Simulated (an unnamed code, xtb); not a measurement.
Final energies of [WF4(OH)]+, multiplicity 1 in kcal/mol relative to the start "trigonal bipyramidal, trans F/O", each level at its own relaxed geometry (xtb for GFN2-xTB, else the unnamed code in def2-TZVP with def2 ECPs; the unnamed code runs restricted). A star marks a level that ends at another structure (bonds, symmetry or shape) than PBE0. A few starts can't show that the lowest structure is among them.

The structure taken as zero, at PBE0/def2-TZVP with def2 ECPs:

```xyz
7

W      0.0012     0.0006    -0.3639
F     -0.8929    -1.5485    -0.4314
F     -0.8926     1.5501    -0.4282
F      1.7900     0.0009    -0.4248
F      0.0038     0.0021    -2.1777
O     -0.0028    -0.0016     1.4286
H     -0.0068    -0.0038     2.3974
```
Charge +1, spin multiplicity 1.

Some of these ends are very flat (a mode under 20 cm⁻¹), so their symmetry is not resolved and earns no star.

```
start                                                                                                                                                                                           ends at PBE0 as  GFN2-xTB   PBE  PBE0
-------------------------------------------------  ------------------------------------------------------------------------------------------------------------------------------------------------------------  --------  ----  ----
pentagonal planar                                  same bonds, distorted square pyramidal, O at the apex, trans F/F (C2v); against the zero: O–W 1.75 against 1.79 Å; sorted bond angles differing by up to 72°     -2.9*  1.2*   0.6
trigonal bipyramidal, trans F/O                                                                                                                               same bonds, trigonal bipyramidal, trans F/O (C3v)       0.0   0.0   0.0
ligands placed rigidly round W1: square pyramidal                                                                 same bonds, trigonal bipyramidal, trans F/O (C3v); against the zero: nearly the same geometry     -2.9*   0.0   0.0
```

* pentagonal planar, GFN2-xTB: same bonds, distorted trigonal bipyramidal, trans F/F (C2v); against PBE0: O–W 1.80 against 1.75 Å; sorted bond angles differing by up to 23°.
* pentagonal planar, PBE: same bonds, distorted square pyramidal, O at the apex, trans F/F (Cs); against PBE0: sorted bond angles differing by up to 24°.
* ligands placed rigidly round W1: square pyramidal, GFN2-xTB: same bonds, distorted trigonal bipyramidal, trans F/F (C2v); against PBE0: sorted bond angles differing by up to 60°.

Spin–orbit coupling is left out, which matters for heavy atoms.
